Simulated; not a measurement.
`CN[SiH2]Cl` + `F[Si](F)(S)Cl` → `F[Si](F)(Cl)S[SiH2]Cl` + CH₃NH₂  (ligand exchange at the Si–N bond)

Isolated molecules relaxed with PBE0-D4/def2-TZVP; ΔE leaves out vibrations. CCSD(T)/CBS is the MP2 limit (def2-TZVPP, def2-QZVPP) plus CCSD(T) − MP2 in def2-TZVPP, frozen cores. DFT in def2-TZVPP. B3LYP here is the variant with VWN-RPA as its local correlation; programs differ in this. Each species was taken in one conformer, which may not be the lowest.

`CN[SiH2]Cl`:

Cartesian coordinates in Å:
```
C 1.195 0.615 -0.433
N 0.309 0.108 0.596
Si -1.273 -0.431 0.300
Cl -1.402 -2.193 -0.789
H 1.789 -0.171 -0.915
H 1.878 1.363 -0.023
H 0.604 1.105 -1.211
H 0.794 -0.278 1.392
H -1.920 -0.696 1.603
H -1.976 0.579 -0.521
```

`F[Si](F)(S)Cl`:

```xyz
6

F    -1.324   -1.048   -0.413
Si   -0.429    0.188   -0.013
F    -1.307    1.141    0.884
S     1.224   -0.371    1.145
Cl    0.053    1.138   -1.730
H     1.782   -1.049    0.127
```

`F[Si](F)(Cl)S[SiH2]Cl`:

Z-matrix (Å, degrees):
```
Si
F 1 1.579
Cl 1 2.015 2 108.1
F 1 1.575 2 107.9 3 -116.6
S 1 2.099 2 111.0 3 125.6
Si 5 2.141 1 100.0 2 -32.1
Cl 6 2.044 5 112.0 1 -59.8
H 6 1.475 5 111.1 1 61.0
H 6 1.477 5 103.8 1 -177.7
```

CH₃NH₂:

Cartesian coordinates in Å:
```
C -0.357 0.063 -0.438
N 0.710 -0.301 0.479
H -1.093 0.778 -0.044
H -0.896 -0.837 -0.741
H 0.076 0.495 -1.343
H 0.331 -0.715 1.321
H 1.230 0.518 0.765
```

```tsv
level	ΔE (kcal/mol)
ωB97X-V	1.1
PBE	0.5
r2SCAN	0.7
B3LYP	3.1
MP2/def2-TZVPP	0.9
CCSD(T)/def2-TZVPP	1.7
HF/def2-QZVPP	4.4
SCS-MP2/def2-QZVPP	1.5
```

What does CCSD(T)/CBS give? (An estimate is asked.)

The calculation gave: +0.8 kcal/mol. The listed levels differ from it by 0.3, -0.3, -0.1, 2.3, 0.1, 0.9, 3.6, 0.7 kcal/mol.

Largest T1 diagnostic among the species: 0.011.

The D4 term adds −2.4 kcal/mol with B3LYP and −1.3 kcal/mol with PBE0; it sums over pairs of atoms, weighted by their polarisabilities, and B3LYP, whose exchange is more repulsive, gets the larger term. In def2-TZVPP, CCSD(T) changes the Hartree–Fock value by −2.5 kcal/mol (the triples alone add −0.7 kcal/mol) and MP2 changes it by −3.3 kcal/mol.

CCSD(T)/CBS has its own doubt, a few kJ/mol and more with outer-core shells, so smaller differences from it don't rank the levels.

Wall-clock times of runs on species here (6 to 10 atoms): PBE0-D4/def2-TZVPP single point (4 runs), 1.1 to 8 s each on 2 threads, plus one NVIDIA H100 GPU for one of the runs; MP2/def2-QZVPP single point (4 runs), 4.9 to 24 s each on 2 threads, plus one NVIDIA H100 GPU for one of the runs; PBE0-D4/def2-TZVP relaxation (4 runs), 4.4 to 61 s each on 2 threads, plus one NVIDIA H100 GPU for one of the runs; PBE0-D4/def2-TZVP vibrational analysis (3 runs), 25 s to 2.5 min each on 2 threads. The processor was AMD EPYC 7R13 (where recorded). Some hosts and some GPUs were shared, and the program was a development build.
